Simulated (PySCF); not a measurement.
Molecule: `C/N=C/[BH2-][PH3+]`, C2H9BNP.

Mapped SMILES: `[CH3:1]/[N:2]=[CH:3]/[BH2-:4][PH3+:5]`. Hydrogens are named by the atom that carries them.

Geometry PBE0-D3(BJ)/def2-SVP throughout; GIAO in PySCF, gas phase, one conformer, non-relativistic; equivalent atoms averaged; functional PBE0.

For orientation, def2-SVP gives these shifts δ (against TMS, NH3, BF3·OEt2, H3PO4 at the same level): C3 186.3, C1 49.9, N2 345.0, B4 -30.2, P5 -143.2, H(C3) 8.46, H(C1) 3.09, H(P5) 3.94, H(B4) 2.31 ppm.

A run gave: C3 184.9, C1 51.5, N2 334.1, B4 -29.0, P5 -185.0, H(C3) 9.01, H(C1) 3.69, H(P5) 3.34, H(B4) 2.87 ppm (shifts δ (against TMS, NH3, BF3·OEt2, H3PO4 at the same level)).

Question: Which basis set was used in that run?
A. 6-31G*
B. pcSseg-1
C. 6-31G
D. 6-311+G(2d,p)

Answer: C. P5 tells them apart best: 6-31G gives -185.0, pcSseg-1 gives -151.9, 6-311+G(2d,p) gives -148.3, 6-31G* gives -112.9 ppm.

Run times: 5 timed runs behind this (inputs of 14 atoms) needed 6.4 to 28 s of wall time each (median 12 s), on one thread (processor not recorded). Of these: PBE0/6-31G NMR shielding, 6.4 s; PBE0/6-311+G(2d,p) NMR shielding, 28 s. The times give a sense of scale, and aren't a controlled comparison.
